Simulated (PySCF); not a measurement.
An unknown gives this computed stick spectrum. Computed, not measured: TDDFT CAM-B3LYP/def2-SVPD, vertical, gas phase, core orbitals frozen in the response (PySCF). Geometries: PBE0-D3(BJ)/def2-SVP, one conformer each. Relativistic effects are left out although some hold elements past zinc. The highest level found (7.04 eV, f 0.013 so far) is left out, since the window may have cut off a degenerate partner.

```json
{"state": "S1", "ν̃ (cm⁻¹)": "38770", "f": "0.0000", "main configurations (H = HOMO, L = LUMO)": "H→L (93%)"}
{"state": "S2", "ν̃ (cm⁻¹)": "42120", "f": "0.011", "main configurations (H = HOMO, L = LUMO)": "H-2/H-1→L (≥88%)"}
{"state": "S3", "ν̃ (cm⁻¹)": "42120", "f": "0.011", "main configurations (H = HOMO, L = LUMO)": "H-2/H-1→L (≥88%)"}
{"state": "S4", "ν̃ (cm⁻¹)": "46900", "f": "0.012", "main configurations (H = HOMO, L = LUMO)": "H-3→L (61%), H→L+1/L+2 (≥17%)"}
{"state": "S5", "ν̃ (cm⁻¹)": "46900", "f": "0.012", "main configurations (H = HOMO, L = LUMO)": "H-4→L (61%), H→L+1/L+2 (≥18%)"}
{"state": "S6", "ν̃ (cm⁻¹)": "48800", "f": "0.0000", "main configurations (H = HOMO, L = LUMO)": "H-5→L (60%), H-2/H-1→L+1/L+2 (≥30%)"}
{"state": "S7", "ν̃ (cm⁻¹)": "53860", "f": "0.0001", "main configurations (H = HOMO, L = LUMO)": "H→L+1/L+2 (≥66%), H-4→L (25%)"}
{"state": "S8", "ν̃ (cm⁻¹)": "53860", "f": "0.0001", "main configurations (H = HOMO, L = LUMO)": "H→L+1/L+2 (≥66%), H-3→L (24%)"}
{"state": "S9", "ν̃ (cm⁻¹)": "56630", "f": "0.0000", "main configurations (H = HOMO, L = LUMO)": "H-2/H-1→L+1/L+2 (≥77%)"}
```

Orbital energies (eV): HOMO-3 -10.84, HOMO-2 -10.08, HOMO-1 -10.08, HOMO -9.67, LUMO -1.22, LUMO+1 0.22, LUMO+2 0.22.

Question: Which candidate is it?
A. `C=C(F)C1=CC1`
B. `FC(Br)(Br)Br`
C. `C=C(F)C#CC`

Answer: B. Its S1, at 4.81 eV, is the lowest among the candidates; the nearest of the others has S1 at 5.29 eV. S1 is HOMO→LUMO (93%). Löwdin shares by element: HOMO bromine 100%; LUMO bromine 75%, carbon 22%. At the same level the other candidates give, for their lowest levels:
- `C=C(F)C#CC`: 5.61 eV (f 0.001); 5.64 eV (f 0.298); 5.87 eV (f 0.000); 6.60 eV (f 0.001); 7.23 eV (f 0.344); T1 3.45 eV; HOMO -8.24, LUMO 0.26 eV
- `C=C(F)C1=CC1`: 5.29 eV (f 0.399); 6.12 eV (f 0.001); 6.66 eV (f 0.011); 6.88 eV (f 0.098); 7.01 eV (f 0.002); T1 2.98 eV; HOMO -8.13, LUMO -0.25 eV

Orbitals of the list HOMO-3 to LUMO+2 that lie within 0.01 eV of each other are written together with a slash and their weights summed (≥ marks a lower bound); for degenerate orbitals outside that list single weights are arbitrary.
Triplets come from the Tamm–Dancoff approximation.

Cost: 3 timed runs behind this (TDDFT CAM-B3LYP/def2-SVPD; inputs of 5 to 11 atoms) needed 46 s to 3.1 min of wall time each, on one thread of Arm Neoverse V1 (where recorded). Some hosts were shared, so the times are rough.
